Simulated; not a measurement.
Two isomers of C4H8Si: A = `C#C[SiH2]CC`, B = `C#CC[SiH2]C`.

Isolated molecules relaxed with PBE0-D4/def2-TZVP; ΔE leaves out vibrations. CCSD(T)/CBS adds triple-zeta CCSD(T) − MP2 to the extrapolated MP2 energy (def2 sets, frozen cores). Functionals use def2-TZVPP. B3LYP here is the variant with VWN-RPA as its local correlation; programs differ in this. One conformer a species, not always the lowest.

(1) Which is lower in electronic energy at CCSD(T)/CBS, and by how much? (An estimate is asked.)

(2) Give E(B) − E(A) in kcal/mol with CCSD/def2-TZVPP, B2PLYP, r2SCAN-D4, CCSD(T)/def2-TZVPP, B3LYP, ωB97M-V, PBE-D4. (An estimate is asked.)

Largest T1 diagnostic: 0.011.

Answers

(1) The program gave: A, by 2.2 kcal/mol.

(2) The calculation gave: CCSD/def2-TZVPP 2.3, B2PLYP 1.8, r2SCAN-D4 0.6, CCSD(T)/def2-TZVPP 2.4, B3LYP 1.2, ωB97M-V 1.1, PBE-D4 0.0. None reverses the order clearly.

Wall times of runs on species here (13 atoms): PBE-D4/def2-TZVPP single point (2 runs), 2.7 s each; CCSD(T)/def2-TZVPP single point (2 runs), 2.7 to 3.2 min each. They ran on 4 threads of Arm Neoverse V1 or Arm Neoverse V2. The hosts were shared with other jobs. The program was a development build.
